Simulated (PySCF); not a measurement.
A small calculation by hand: chemical shift, span and skew from a shielding tensor

Ga(F)(OH)2(SH2) (FGaH4O2S), SMILES S.[OH][Ga]([OH])[F] (of its parts, which are bonded in the computed structure), neutral, multiplicity 1. Atoms are numbered in the order given.

```xyz
9

Ga     0.4563     0.0012    -0.2766
F      0.7972     1.5722     0.4736
O      1.5583    -1.3645     0.0772
H      2.1708    -1.1718     0.7990
O     -0.4875     0.0314    -1.8057
H     -0.1605    -0.6000    -2.4593
S     -1.7457    -0.1822     1.1526
H     -1.5937     1.1430     1.3892
H     -2.3741     0.0208    -0.0313
```
Charge 0, spin multiplicity 1.

Geometry: B3LYP-D3(BJ)/def2-SVP. The structure was generated by enumeration; whether it is a known compound was not checked. Other conformers were not sampled.

GIAO shieldings from PySCF with PBE0/pcSseg-1, non-relativistic, no solvent. The symmetric part of the tensor of F2 has the principal values 244.1, 345.2, 417.4 ppm. The same nucleus in CFCl3 has σ = 167.2 ppm at this level (PySCF, at its B3LYP-D3(BJ)/def2-TZVP geometry).

**Question.** Work out the isotropic shielding, the ¹⁹F shift against CFCl3, the span and the skew.

**Answer.** 
σ(iso) = (σ11 + σ22 + σ33)/3 = 335.6 ppm. δ = σ(ref) − σ(iso) = 167.2 − (335.6) = -168.4 ppm.
Span Ω = σ33 − σ11 = 173.3 ppm. Skew κ = 3(σ(iso) − σ22)/Ω = -0.17. Tumbling in solution averages the tensor to δ; in a static solid the shielding alone would spread this spin-1/2 line over Ω.
